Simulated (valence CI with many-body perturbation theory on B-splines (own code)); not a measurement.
# Mc100+: E2, M1, M2 decay

Computed by configuration interaction combined with many-body perturbation theory (CI+MBPT): five valence electrons over a frozen Dirac-Fock core [Ne], a basis of 9 s, 9 p, 8 d, 6 f, 3 g, 1 h functions for each j, with the one-electron correlation potential Σ1 (screened to all orders), the two-electron term Σ2, the three-electron term Σ3, Breit, model QED; selected single and double excitations, second order for the rest (own B-spline code, finite nucleus).

The last digits are not significant, and no measured levels were compared; by estimate large intervals hold to a few tenths of a per cent, small ones and those within an open d or f shell to about a per cent. Among the levels kept, up to 630 cm⁻¹ of a level comes from second order outside the variational space, and about a tenth of that is noise between levels of different J, which matters for small intervals. The start configuration was taken from a lighter ion of the sequence.

Lines 1 to 28 of 28 in falling wavelength, among levels below 5107.1 eV, chosen from the decays that carry over 1 % of a level's rate. Wavelengths and rates use the calculated energies. Electric multipoles are in the length gauge, E1 and E2 with the static RPA response of the core. S is in atomic units (e²a₀⁴ for E2 and M2, e²a₀⁶ for E3), for M1 in squared Bohr magnetons. Weak lines are less certain than strong ones. Lines between different terms over intervals too small for the method are left out, as are lines whose strength nearly cancels.

Levels are named by their leading jj configuration (3d3/2^4 stands for four electrons in 3d with j = 3/2), which in mixed levels can hold well under half, so a name can repeat and another be missing. Letters in brackets count levels of one name in rising energy.

| λ vac (nm) | Upper | Lower | Type | A (s⁻¹) | S (a.u.) |
| --- | --- | --- | --- | --- | --- |
| 2.107 | (3s 3p1/2^2 3p3/2 3d5/2) J=9/2 | (3s 3p1/2^2 3p3/2 3d3/2) J=7/2 | M1 | 1.19e+09 | 4.12e+00 |
| 2.013 | (3s^2 3p1/2 3p3/2 3d5/2) J=9/2 | (3s^2 3p1/2 3p3/2 3d3/2) J=7/2 | M1 | 1.29e+09 | 3.90e+00 |
| 0.3620 | (3s^2 3p1/2 3p3/2 3d5/2) J=7/2 [a] | (3s^2 3p1/2^2 3d5/2) J=5/2 | M1 | 1.82e+11 | 2.56e+00 |
| 0.3620 | (3s^2 3p1/2 3p3/2 3d5/2) J=7/2 [a] | (3s^2 3p1/2^2 3d5/2) J=5/2 | E2 | 4.35e+09 | 1.93e-05 |
| 0.3601 | (3s^2 3p1/2 3p3/2 3d5/2) J=9/2 | (3s^2 3p1/2^2 3d5/2) J=5/2 | E2 | 3.23e+10 | 1.75e-04 |
| 0.3597 | (3s^2 3p1/2 3p3/2 3d3/2) J=5/2 [a] | (3s^2 3p1/2^2 3d3/2) J=3/2 | M1 | 1.00e+11 | 1.04e+00 |
| 0.3597 | (3s^2 3p1/2 3p3/2 3d3/2) J=5/2 [a] | (3s^2 3p1/2^2 3d3/2) J=3/2 | E2 | 1.62e+10 | 5.22e-05 |
| 0.3594 | (3s^2 3p1/2 3p3/2 3d5/2) J=3/2 [a] | (3s^2 3p1/2^2 3d5/2) J=5/2 | M1 | 1.06e+11 | 7.33e-01 |
| 0.3588 | (3s^2 3p1/2 3p3/2 3d5/2) J=5/2 [a] | (3s^2 3p1/2^2 3d5/2) J=5/2 | M1 | 1.12e+11 | 1.15e+00 |
| 0.3586 | (3s^2 3p1/2 3p3/2 3d3/2) J=1/2 [a] | (3s^2 3p1/2^2 3d3/2) J=3/2 | M1 | 1.84e+11 | 6.30e-01 |
| 0.3585 | (3s^2 3p1/2 3p3/2^2) J=3/2 | (3s^2 3p1/2^2 3p3/2) J=3/2 | M1 | 3.12e+11 | 2.13e+00 |
| 0.3585 | (3s^2 3p1/2 3p3/2^2) J=3/2 | (3s^2 3p1/2^2 3p3/2) J=3/2 | E2 | 1.72e+10 | 3.63e-05 |
| 0.3578 | (3s^2 3p1/2 3p3/2 3d3/2) J=7/2 | (3s^2 3p1/2^2 3d3/2) J=3/2 | E2 | 3.60e+10 | 1.51e-04 |
| 0.3568 | (3s^2 3p1/2 3p3/2^2) J=5/2 | (3s^2 3p1/2^2 3p3/2) J=3/2 | E2 | 6.04e+10 | 1.87e-04 |
| 0.3568 | (3s^2 3p1/2 3p3/2^2) J=5/2 | (3s^2 3p1/2^2 3p3/2) J=3/2 | M1 | 5.20e+10 | 5.25e-01 |
| 0.3563 | (3s^2 3p1/2 3p3/2 3d5/2) J=5/2 [b] | (3s^2 3p1/2^2 3d5/2) J=5/2 | M1 | 9.54e+10 | 9.60e-01 |
| 0.3538 | (3s^2 3p1/2 3p3/2^2) J=1/2 | (3s^2 3p1/2^2 3p3/2) J=3/2 | M1 | 1.60e+11 | 5.26e-01 |
| 0.3538 | (3s^2 3p1/2 3p3/2^2) J=1/2 | (3s^2 3p1/2^2 3p3/2) J=3/2 | E2 | 4.44e+10 | 4.40e-05 |
| 0.3538 | (3s^2 3p1/2 3p3/2 3d5/2) J=3/2 [b] | (3s^2 3p1/2^2 3d5/2) J=5/2 | M1 | 1.03e+11 | 6.74e-01 |
| 0.3293 | (3s 3p1/2^2 3p3/2 3d5/2) J=9/2 | (3s^2 3p1/2^2 3d5/2) J=5/2 | M2 | 1.54e+09 | 5.33e-06 |
| 0.2948 | (3s 3p1/2^2 3p3/2 3d3/2) J=5/2 [a] | (3s^2 3p1/2^2 3p3/2) J=3/2 | E2 | 4.55e+10 | 5.42e-05 |
| 0.2940 | (3s 3p1/2^2 3d3/2^2) J=3/2 | (3s^2 3p1/2^2 3d3/2) J=3/2 | E2 | 4.03e+10 | 3.17e-05 |
| 0.2934 | (3s 3p1/2^2 3p3/2 3d3/2) J=7/2 | (3s^2 3p1/2^2 3p3/2) J=3/2 | E2 | 7.45e+10 | 1.16e-04 |
| 0.2927 | (3s 3p1/2^2 3d3/2^2) J=5/2 | (3s^2 3p1/2^2 3d3/2) J=3/2 | E2 | 1.50e+11 | 1.72e-04 |
| 0.2899 | (3s 3p1/2^2 3d3/2^2) J=1/2 | (3s^2 3p1/2^2 3d3/2) J=3/2 | E2 | 1.11e+11 | 4.05e-05 |
| 0.2551 | (3s 3p1/2^2 3p3/2 3d5/2) J=7/2 [a] | (3s^2 3p1/2^2 3p3/2) J=3/2 | E2 | 1.41e+11 | 1.09e-04 |
| 0.2546 | (3s 3p1/2^2 3p3/2 3d5/2) J=3/2 [a] | (3s^2 3p1/2^2 3p3/2) J=3/2 | E2 | 2.81e+11 | 1.07e-04 |
| 0.2526 | (3s 3p1/2^2 3p3/2 3d5/2) J=1/2 | (3s^2 3p1/2^2 3p3/2) J=3/2 | E2 | 2.66e+11 | 4.89e-05 |

The calculation behind this took 2.7 min of wall time on one thread of Arm Neoverse V1. The host was shared, so the time is rough.
